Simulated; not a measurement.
Input (CCSD(T)/aug-cc-pVDZ):

Input:
```yaml
crystal:
  periodic: [false, false, false]
  atoms:
    - {symbol: C, position_ang: [-1.61429631, 0.30412570, 0.15463305]}
    - {symbol: C, position_ang: [-1.16421329, -1.16265318, -0.09996783]}
    - {symbol: C, position_ang: [0.29663427, -1.03780474, -0.54010033]}
    - {symbol: C, position_ang: [0.87681145, 0.15073751, 0.30677434]}
    - {symbol: C, position_ang: [-0.31497829, 1.13629857, 0.24457832]}
    - {symbol: N, position_ang: [2.07817478, 0.76600988, -0.09409455]}
    - {symbol: H, position_ang: [-2.21678224, 0.37360848, 1.06577629]}
    - {symbol: H, position_ang: [-2.25279657, 0.65406115, -0.66334159]}
    - {symbol: H, position_ang: [-1.22286531, -1.73307000, 0.83274957]}
    - {symbol: H, position_ang: [-1.80938082, -1.67425392, -0.82250733]}
    - {symbol: H, position_ang: [0.37589067, -0.74372296, -1.59360722]}
    - {symbol: H, position_ang: [0.87485077, -1.95731910, -0.40217996]}
    - {symbol: H, position_ang: [0.85842053, -0.26855353, 1.36305298]}
    - {symbol: H, position_ang: [-0.30659479, 1.82263169, 1.09432250]}
    - {symbol: H, position_ang: [-0.16018083, 1.73388779, -0.65961325]}
    - {symbol: H, position_ang: [2.83246836, 0.08643802, 0.04850438]}
basis:
  gaussian:
    orbitals: aug-cc-pVDZ
total_charge: -1
magnetization: {spin_polarized: false}
correlation: {method: ccsd_t, electrons: outside_noble_gas}
output: {forces: true}
```

Output:

```
Functional definition: HF
integrals: 1.49 GiB planned
2260 factors; integrals over basis functions are off by at most 7.3e-4 eV
1.09 GiB of device memory are held for the factors and their scratch space
mean field: 1.40 GiB planned
mean field evaluation 1: about -6785.8034 eV, gradient 4.2e1 eV
mean field evaluation 2: about -6785.8129 eV, gradient 4.2e1 eV
mean field evaluation 4: about -6790.7578 eV, gradient 6.6e0 eV
mean field evaluation 8: about -6790.8908 eV, gradient 9.6e-2 eV
mean field evaluation 16: about -6790.8730 eV, gradient 1.3e0 eV
mean field -6790.89093160 eV, -249.5606387052 hartree, gradient 2.2e-6 eV, S^2 0.000000; 0 other end points of the search recorded, 0 dependent functions left out
6 core orbitals not correlated
reference -6790.89093160 eV, -249.5606387052 hartree; 18, 18 occupied and 204, 204 virtual orbitals, 2260 factors
densities: 12.06 GiB planned
second order -25.65411411 eV of doubles, -0.00000000 eV of singles
coupled cluster: 9.43 GiB planned
cycle   1  -26.39164670 eV  change   -7.4e-1 eV  update   1.3e-1
cycle   2  -27.01976808 eV  change   -6.3e-1 eV  update   4.4e-2
cycle   3  -27.22611591 eV  change   -2.1e-1 eV  update   3.3e-2
cycle   4  -27.25498846 eV  change   -2.9e-2 eV  update   1.3e-2
cycle   5  -27.24706788 eV  change    7.9e-3 eV  update   1.0e-2
cycle   6  -27.24564933 eV  change    1.4e-3 eV  update   6.4e-3
cycle   7  -27.24725477 eV  change   -1.6e-3 eV  update   3.9e-3
cycle   8  -27.24728171 eV  change   -2.7e-5 eV  update   2.3e-3
cycle   9  -27.24669395 eV  change    5.9e-4 eV  update   1.3e-3
cycle  10  -27.24756662 eV  change   -8.7e-4 eV  update   7.3e-4
cycle  11  -27.24781267 eV  change   -2.5e-4 eV  update   4.6e-4
cycle  12  -27.24745266 eV  change    3.6e-4 eV  update   2.9e-4
cycle  13  -27.24735768 eV  change    9.5e-5 eV  update   1.6e-4
cycle  14  -27.24728055 eV  change    7.7e-5 eV  update   1.1e-4
cycle  15  -27.24721006 eV  change    7.0e-5 eV  update   6.3e-5
cycle  16  -27.24718866 eV  change    2.1e-5 eV  update   3.9e-5
cycle  17  -27.24718394 eV  change    4.7e-6 eV  update   2.6e-5
cycle  18  -27.24718950 eV  change   -5.6e-6 eV  update   1.7e-5
cycle  19  -27.24719412 eV  change   -4.6e-6 eV  update   1.1e-5
cycle  20  -27.24719430 eV  change   -1.8e-7 eV  update   7.0e-6
cycle  21  -27.24719492 eV  change   -6.2e-7 eV  update   4.1e-6
cycle  22  -27.24719487 eV  change    4.8e-8 eV  update   2.4e-6
perturbative correction -1.07136090 eV, -0.0393717870 hartree
the calculation of the forces begins
1.09 GiB of device memory are held for the factors and their scratch space
Total energy: -6819.20948738 eV, -250.6013264350 hartree
Atom 0 at    -1.614296     0.304126     0.154633 Å, force     0.028178    -0.050815    -0.016237 eV/Å
Atom 1 at    -1.164213    -1.162653    -0.099968 Å, force    -0.039426     0.063121     0.040195 eV/Å
Atom 2 at     0.296634    -1.037805    -0.540100 Å, force     0.108121     0.122748     0.022693 eV/Å
Atom 3 at     0.876811     0.150738     0.306774 Å, force    -0.744354    -0.432780     0.233644 eV/Å
Atom 4 at    -0.314978     1.136299     0.244578 Å, force     0.048230    -0.066460     0.007372 eV/Å
Atom 5 at     2.078175     0.766010    -0.094095 Å, force     0.594465     0.618913    -0.310516 eV/Å
Atom 6 at    -2.216782     0.373608     1.065776 Å, force    -0.249581     0.032637     0.409453 eV/Å
Atom 7 at    -2.252797     0.654061    -0.663342 Å, force    -0.261629     0.153491    -0.359247 eV/Å
Atom 8 at    -1.222865    -1.733070     0.832750 Å, force    -0.017223    -0.250469     0.418378 eV/Å
Atom 9 at    -1.809381    -1.674254    -0.822507 Å, force    -0.252133    -0.216237    -0.321446 eV/Å
Atom 10 at     0.375891    -0.743723    -1.593607 Å, force     0.023147     0.146369    -0.460461 eV/Å
Atom 11 at     0.874851    -1.957319    -0.402180 Å, force     0.268968    -0.396998     0.070432 eV/Å
Atom 12 at     0.858421    -0.268554     1.363053 Å, force     0.080863    -0.061658     0.217055 eV/Å
Atom 13 at    -0.306595     1.822632     1.094323 Å, force     0.011491     0.309105     0.388832 eV/Å
Atom 14 at    -0.160181     1.733888    -0.659613 Å, force     0.063112     0.258072    -0.408761 eV/Å
Atom 15 at     2.832468     0.086438     0.048504 Å, force     0.337771    -0.229039     0.068614 eV/Å
Dipole moment:    -1.409075    -0.674082     0.181073 e Å
```

It need not be the lowest isomer of its formula. Whether it binds its extra electron was not tested at this geometry.
